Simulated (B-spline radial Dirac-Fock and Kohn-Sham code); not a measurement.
Scattering functions of Pu⁶⁴⁺

System: Pu⁶⁴⁺, configuration 1s2 2s2 2p6 3s2 3p6 3d10 4s2.

Model: Dirac-Fock orbitals of the configuration average with a finite nucleus. Program: an atomic code on a B-spline grid. f₀ is the Fourier transform of the spherical electron density, S the Waller-Hartree incoherent function, and s = sin θ/λ. The electron scattering factor follows from the Mott-Bethe formula f_e = 0.023934 Å⁻¹·(Z − f₀)/s².

```tsv
s (Å⁻¹)	f₀	S	f_e (Å)
0	30.000	0.000	–
0.05	29.989	0.012	612.813
0.1	29.957	0.049	153.280
0.15	29.903	0.110	68.182
0.2	29.829	0.195	38.397
0.25	29.733	0.302	24.611
0.3	29.617	0.431	17.122
0.35	29.481	0.580	12.606
0.4	29.325	0.749	9.675
0.45	29.151	0.935	7.665
0.5	28.958	1.137	6.227
0.6	28.520	1.583	4.353
0.7	28.018	2.074	3.223
0.8	27.458	2.597	2.488
0.9	26.847	3.141	1.984
1	26.194	3.697	1.623
1.1	25.506	4.258	1.355
1.2	24.789	4.818	1.150
1.4	23.299	5.925	0.863
1.6	21.775	7.009	0.675
1.8	20.259	8.070	0.545
2	18.784	9.108	0.450
2.5	15.405	11.566	0.301
3	12.577	13.738	0.217
3.5	10.319	15.610	0.163
4	8.589	17.247	0.128
5	6.407	19.976	0.084
6	5.297	22.060	0.059
```

f₀ starts at the number of electrons, 30, and has fallen to half at s ≈ 2.57 Å⁻¹. The sum of ⟨r²⟩ over the electrons is 0.5840 bohr². For an ion f_e diverges as s goes to zero, because of the net charge.

Values without a named source are computed, but for edge energies of neutral atoms, which are taken from tables.
